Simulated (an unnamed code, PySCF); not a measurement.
PySCF was given this input:
```python
from pyscf import gto, scf, dft

mol = gto.M(
    atom='''
F     2.238536    1.138050   -0.659041
C     1.522294    0.629369    0.201763
C     0.522008    0.068977    0.729416
F     0.173551   -0.344311    1.893734
C    -0.799474   -0.277676   -0.343609
F    -1.784029    0.373745    0.175300
F    -0.529349    0.109709   -1.547454
F    -0.928594   -1.557640   -0.254252
''',
    basis='sto-3g',
    charge=1,
    spin=0,
    verbose=4,
)

mf = dft.RKS(mol)
mf.xc = 'b97m_v'
mf.grids.atom_grid = (99, 590)
mf.grids.prune = None
mf.kernel()
```

Question: Convert this to an input for the unnamed code.

Answer: One answer among several that fit: 
Unnamed-code input:
```yaml
crystal:
  periodic: [false, false, false]
  atoms:
    - {symbol: F, position_ang: [2.23853571, 1.13805035, -0.65904109]}
    - {symbol: C, position_ang: [1.52229357, 0.62936949, 0.20176297]}
    - {symbol: C, position_ang: [0.52200835, 0.06897735, 0.72941571]}
    - {symbol: F, position_ang: [0.17355070, -0.34431065, 1.89373400]}
    - {symbol: C, position_ang: [-0.79947371, -0.27767604, -0.34360917]}
    - {symbol: F, position_ang: [-1.78402896, 0.37374481, 0.17530030]}
    - {symbol: F, position_ang: [-0.52934853, 0.10970854, -1.54745426]}
    - {symbol: F, position_ang: [-0.92859439, -1.55764024, -0.25425196]}
basis:
  gaussian:
    orbitals: STO-3G
hamiltonian:
  xc: {name: B97M-V}
total_charge: 1
accuracy: high
```

Both were run: PySCF gave -604.532646 Eh and the unnamed code -604.532650 Eh, 0.004 mEh apart.
